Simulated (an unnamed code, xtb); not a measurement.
**Two isomers of C2H10Si2**

We compare X, `C[SiH](C)[SiH3]`, a singlet, with Y, `C[SiH2]C[SiH3]`, a singlet. Both are isolated molecules in the gas phase, relaxed with PBE-D3(BJ)/def2-SVP, each in the lowest conformer that the search found.

X (Å):

```xyz
14

C    -1.5917   -0.7879    0.2604
C    -0.5180   -0.5847   -2.6663
Si   -0.3160   -1.4382   -0.9841
Si    1.8615   -1.0749   -0.1601
H    -1.4601    0.3010    0.4254
H    -2.6228   -0.9572   -0.1127
H    -1.4927   -1.2978    1.2396
H    -0.5065   -2.9269   -1.1574
H     0.2108   -0.9757   -3.4044
H    -0.3597    0.5091   -2.5737
H    -1.5383   -0.7518   -3.0691
H     2.9077   -1.5913   -1.1156
H     2.0697   -1.7531    1.1706
H     2.1068    0.4017    0.0343
```

Y (Å):

```yaml
atoms:
  - { symbol: C, position_ang: [-2.1895, -0.5204, -0.1317] }
  - { symbol: C, position_ang: [0.4581, 0.8464, -1.0952] }
  - { symbol: Si, position_ang: [-0.8619, -0.4628, -1.4758] }
  - { symbol: Si, position_ang: [1.4085, 0.5981, 0.5215] }
  - { symbol: H, position_ang: [-2.6848, 0.4662, -0.0236] }
  - { symbol: H, position_ang: [-1.7542, -0.7931, 0.8510] }
  - { symbol: H, position_ang: [-2.9688, -1.2686, -0.3807] }
  - { symbol: H, position_ang: [-0.1932, -1.8096, -1.5921] }
  - { symbol: H, position_ang: [-1.5021, -0.1535, -2.8066] }
  - { symbol: H, position_ang: [-0.0241, 1.8481, -1.0748] }
  - { symbol: H, position_ang: [1.1898, 0.8622, -1.9320] }
  - { symbol: H, position_ang: [2.0700, -0.7547, 0.5393] }
  - { symbol: H, position_ang: [2.4732, 1.6493, 0.6969] }
  - { symbol: H, position_ang: [0.4773, 0.6779, 1.7029] }
```

Task: Estimate E(Y) − E(X) at the level CCSD(T)/def2-SVP + ΔMP2/def2-TZVPP.

Result: Not settled: CCSD(T)/def2-SVP + ΔMP2/def2-TZVPP gives E(Y) − E(X) = −1.34 kcal/mol, but this leans on the basis-set step: CCSD(T) alone gives −0.84 kcal/mol.

Level by level:

```
                             level             geometry  E(Y) − E(X) (kcal/mol)  departure from the last row (kcal/mol)  job, with rough time for the two
                          GFN2-xTB             GFN2-xTB                     −6.35                                   −5.01                      optimisation
                         HF/STO-3G             GFN2-xTB                     +3.84                                   +5.18              single point, 0.88 s
                r2SCAN-D4/def2-SVP             GFN2-xTB                     −0.40                                   +0.94               single point, 5.1 s
               PBE-D3(BJ)/def2-SVP  PBE-D3(BJ)/def2-SVP                     +2.06                                   +3.40                optimisation, 28 s
                       HF/def2-SVP  PBE-D3(BJ)/def2-SVP                     −2.24                                   −0.90           part of the CCSD(T) run
                      MP2/def2-SVP  PBE-D3(BJ)/def2-SVP                     −1.97                                   −0.63           part of the CCSD(T) run
                  CCSD(T)/def2-SVP  PBE-D3(BJ)/def2-SVP                     −0.84                                   +0.50                      single point
CCSD(T)/def2-SVP + ΔMP2/def2-TZVPP  PBE-D3(BJ)/def2-SVP                     −1.34                                                        single point, 36 s
```

As drawn, Y has 1 C–Si, 1 Si–H in place of 1 Si–Si, 1 C–H.

HF/STO-3G, PBE-D3(BJ)/def2-SVP put the two in the other order. r2SCAN-D4/def2-SVP finds them nearly level. The largest departure from CCSD(T)/def2-SVP + ΔMP2/def2-TZVPP is that of HF/STO-3G, 5.18 kcal/mol. The last row adds to CCSD(T) the change of the MP2 difference between the two basis sets, here −0.50 kcal/mol.

With harmonic frequencies from PBE-D3(BJ)/def2-SVP (ideal gas, rigid rotor, one conformer each, 298.15 K, 1 atm): on the last row, ΔE + ΔZPE = −2.08 kcal/mol. A mode under 50 cm⁻¹ makes harmonic enthalpies and free energies unreliable, so none is given.

The correlated steps freeze 12 core orbitals. Programs: unnamed code, xtb 6.7.1; the last row on 2 threads of Arm Neoverse V1 on a shared host.
